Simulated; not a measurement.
Relaxation of Cu(AsMe3)Me (C4H12AsCu) with RKS PBE-D4/def2-SVP.

```sh
$ dft run in.yaml --threads 4 --pin off --events-out ev --progress --plain --max-ram 4787MiB
```

```yaml
crystal:
  periodic: [false, false, false]
  atoms:
    - {symbol: Cu, position_ang: [0.005160, 0.000350, -1.847550]}
    - {symbol: As, position_ang: [-0.002820, 0.001940, 0.473650]}
    - {symbol: C, position_ang: [1.719660, 0.190870, 1.380610]}
    - {symbol: C, position_ang: [-1.032990, 1.399230, 1.374000]}
    - {symbol: C, position_ang: [-0.702240, -1.588820, 1.371970]}
    - {symbol: H, position_ang: [1.586810, 0.172800, 2.464000]}
    - {symbol: H, position_ang: [2.186340, 1.133600, 1.091620]}
    - {symbol: H, position_ang: [2.384200, -0.623280, 1.086340]}
    - {symbol: H, position_ang: [-0.661420, 2.381470, 1.077710]}
    - {symbol: H, position_ang: [-2.082720, 1.329710, 1.083500]}
    - {symbol: H, position_ang: [-0.952500, 1.296990, 2.458020]}
    - {symbol: H, position_ang: [-1.739800, -1.752780, 1.077890]}
    - {symbol: H, position_ang: [-0.121710, -2.465900, 1.080110]}
    - {symbol: H, position_ang: [-0.651560, -1.469750, 2.455730]}
    - {symbol: C, position_ang: [0.014720, -0.001240, -3.825760]}
    - {symbol: H, position_ang: [-0.985250, 0.027210, -4.272480]}
    - {symbol: H, position_ang: [0.492980, -0.884090, -4.263640]}
    - {symbol: H, position_ang: [0.543140, 0.851680, -4.265740]}
basis:
  gaussian: {orbitals: def2-SVP}
hamiltonian: {xc: pbe, dispersion: d4}
scf: {lower_state_search: "off"}
output: {orbitals: {seedname: orbitals}}
relax: {f_tol: 0.02, max_steps: 100}
```

Hardware: 4 threads of Arm Neoverse V1 on a shared host. Wall time 12 s.

Positions (Å) and forces (eV/Å) at steps 1, 2, 3, 4, 5 of 5:

```xyz
18
step=1 energy=-109787.6531 eV
Cu    0.005    0.000   -1.848    0.004    0.003   -0.581
As   -0.003    0.002    0.474    0.004   -0.018   -0.439
C     1.720    0.191    1.381   -0.287   -0.038   -0.091
C    -1.033    1.399    1.374    0.163   -0.230   -0.082
C    -0.702   -1.589    1.372    0.129    0.260   -0.088
H     1.587    0.173    2.464   -0.081   -0.011    0.550
H     2.186    1.134    1.092    0.195    0.481   -0.181
H     2.384   -0.623    1.086    0.281   -0.414   -0.182
H    -0.661    2.381    1.078    0.219    0.457   -0.185
H    -2.083    1.330    1.083   -0.495   -0.076   -0.179
H    -0.953    1.297    2.458    0.046   -0.063    0.546
H    -1.740   -1.753    1.078   -0.517   -0.040   -0.189
H    -0.122   -2.466    1.080    0.310   -0.384   -0.184
H    -0.652   -1.470    2.456    0.032    0.074    0.559
C     0.015   -0.001   -3.826   -0.007    0.004    0.815
H    -0.985    0.027   -4.272   -0.641    0.018   -0.032
H     0.493   -0.884   -4.264    0.307   -0.570   -0.030
H     0.543    0.852   -4.266    0.337    0.546   -0.027
18
step=2 energy=-109787.7389 eV
Cu    0.006    0.001   -1.856    0.001   -0.002   -0.296
As   -0.002    0.001    0.455   -0.003    0.001   -0.057
C     1.721    0.192    1.372   -0.044   -0.011   -0.045
C    -1.034    1.399    1.366    0.022   -0.031   -0.047
C    -0.703   -1.590    1.364    0.028    0.036   -0.048
H     1.590    0.175    2.467   -0.028   -0.003    0.132
H     2.186    1.145    1.069    0.065    0.119   -0.040
H     2.384   -0.634    1.065    0.090   -0.098   -0.038
H    -0.650    2.386    1.059    0.041    0.128   -0.039
H    -2.090    1.323    1.060   -0.131   -0.002   -0.038
H    -0.957    1.296    2.462    0.017   -0.024    0.130
H    -1.750   -1.749    1.056   -0.132   -0.027   -0.042
H    -0.111   -2.468    1.059    0.065   -0.114   -0.037
H    -0.654   -1.472    2.460    0.012    0.027    0.132
C     0.014   -0.001   -3.803   -0.003    0.003    0.305
H    -1.011    0.029   -4.224   -0.118    0.004    0.010
H     0.503   -0.907   -4.215    0.057   -0.106    0.010
H     0.557    0.873   -4.217    0.063    0.101    0.010
18
step=3 energy=-109787.7474 eV
Cu    0.006    0.000   -1.865    0.000    0.002    0.111
As   -0.003    0.001    0.451    0.002   -0.001   -0.109
C     1.726    0.192    1.364    0.013    0.008    0.034
C    -1.037    1.404    1.357   -0.005    0.003    0.036
C    -0.704   -1.595    1.357   -0.016   -0.009    0.035
H     1.593    0.176    2.464    0.010    0.001   -0.012
H     2.193    1.148    1.060   -0.002    0.001    0.000
H     2.393   -0.637    1.058   -0.003   -0.005   -0.002
H    -0.652    2.395    1.050    0.005    0.000   -0.002
H    -2.098    1.329    1.049   -0.002   -0.003   -0.002
H    -0.960    1.299    2.458   -0.007    0.010   -0.012
H    -1.754   -1.756    1.047    0.001    0.003    0.000
H    -0.110   -2.477    1.051    0.007    0.001   -0.002
H    -0.655   -1.475    2.457   -0.003   -0.010   -0.013
C     0.014   -0.001   -3.780    0.002   -0.002   -0.113
H    -1.017    0.032   -4.197    0.005    0.000    0.017
H     0.503   -0.912   -4.190   -0.004    0.006    0.017
H     0.561    0.876   -4.191   -0.004   -0.005    0.018
18
step=4 energy=-109787.7479 eV
Cu    0.006    0.000   -1.856    0.000    0.000   -0.023
As   -0.002    0.001    0.449    0.000    0.000    0.009
C     1.728    0.193    1.363    0.005    0.000    0.006
C    -1.038    1.405    1.355   -0.003    0.004    0.005
C    -0.705   -1.596    1.355   -0.002   -0.004    0.005
H     1.597    0.177    2.463    0.000    0.000    0.001
H     2.194    1.149    1.056   -0.001   -0.002   -0.001
H     2.393   -0.637    1.055   -0.001    0.002   -0.001
H    -0.651    2.395    1.047    0.000   -0.002   -0.001
H    -2.098    1.330    1.044    0.002    0.000   -0.001
H    -0.964    1.302    2.455    0.000    0.000    0.002
H    -1.755   -1.756    1.043    0.002    0.000   -0.001
H    -0.109   -2.478    1.048   -0.001    0.002   -0.001
H    -0.656   -1.480    2.455    0.000    0.001    0.002
C     0.014   -0.001   -3.776    0.000    0.000   -0.001
H    -1.018    0.034   -4.190   -0.002    0.000    0.000
H     0.502   -0.914   -4.183    0.001   -0.002    0.000
H     0.563    0.876   -4.184    0.001    0.002    0.000
18
step=5 energy=-109787.7480 eV
Cu    0.006    0.000   -1.859    0.000    0.000    0.003
As   -0.002    0.000    0.449    0.000    0.000    0.005
C     1.728    0.193    1.364   -0.002    0.000   -0.005
C    -1.038    1.404    1.356    0.001   -0.002   -0.005
C    -0.704   -1.596    1.356    0.000    0.002   -0.005
H     1.596    0.178    2.464    0.000    0.000    0.002
H     2.194    1.149    1.058    0.001    0.001    0.001
H     2.393   -0.637    1.057    0.001   -0.001    0.001
H    -0.651    2.395    1.048    0.000    0.001    0.001
H    -2.098    1.329    1.045   -0.001    0.000    0.001
H    -0.965    1.301    2.456    0.000    0.000    0.002
H    -1.754   -1.757    1.044   -0.001    0.000    0.001
H    -0.109   -2.478    1.049    0.001   -0.001    0.001
H    -0.656   -1.479    2.457    0.000    0.000    0.002
C     0.013   -0.001   -3.780    0.000    0.000    0.003
H    -1.019    0.037   -4.192   -0.001    0.000   -0.002
H     0.499   -0.915   -4.186    0.000   -0.001   -0.002
H     0.564    0.876   -4.187    0.001    0.001   -0.002
```
